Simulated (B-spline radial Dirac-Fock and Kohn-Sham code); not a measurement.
**Magnetic form factor of the 3d shell of Cf⁷⁸⁺**

System: the Cf⁷⁸⁺ ion, [Ar] 3d2.

The computed values come from an atomic code on a B-spline grid: Dirac-Fock orbitals of the configuration average with a finite nucleus. ⟨j_K⟩ is the integral of the 3d radial density with the spherical Bessel function j_K(4πsr), s = sin θ/λ.

| s (Å⁻¹) | ⟨j0⟩ | ⟨j2⟩ | ⟨j4⟩ |
| --- | --- | --- | --- |
| 0 | 1.0000 | 0.0000 | 0.0000 |
| 0.05 | 0.9997 | 0.0001 | 0.0000 |
| 0.1 | 0.9988 | 0.0005 | 0.0000 |
| 0.15 | 0.9973 | 0.0011 | 0.0000 |
| 0.2 | 0.9953 | 0.0019 | 0.0000 |
| 0.25 | 0.9926 | 0.0030 | 0.0000 |
| 0.3 | 0.9894 | 0.0042 | 0.0000 |
| 0.35 | 0.9856 | 0.0058 | 0.0000 |
| 0.4 | 0.9812 | 0.0075 | 0.0000 |
| 0.45 | 0.9762 | 0.0095 | 0.0000 |
| 0.5 | 0.9708 | 0.0116 | 0.0001 |
| 0.6 | 0.9582 | 0.0166 | 0.0001 |
| 0.7 | 0.9435 | 0.0223 | 0.0002 |
| 0.8 | 0.9268 | 0.0288 | 0.0003 |
| 0.9 | 0.9083 | 0.0359 | 0.0005 |
| 1 | 0.8880 | 0.0437 | 0.0008 |
| 1.1 | 0.8661 | 0.0519 | 0.0012 |
| 1.2 | 0.8428 | 0.0606 | 0.0017 |
| 1.4 | 0.7922 | 0.0790 | 0.0029 |
| 1.6 | 0.7376 | 0.0983 | 0.0048 |

Radial moments of the shell: ⟨r²⟩ = 0.01611, ⟨r⁴⟩ = 0.0004323, ⟨r⁶⟩ = 1.739e-05 in powers of bohr.
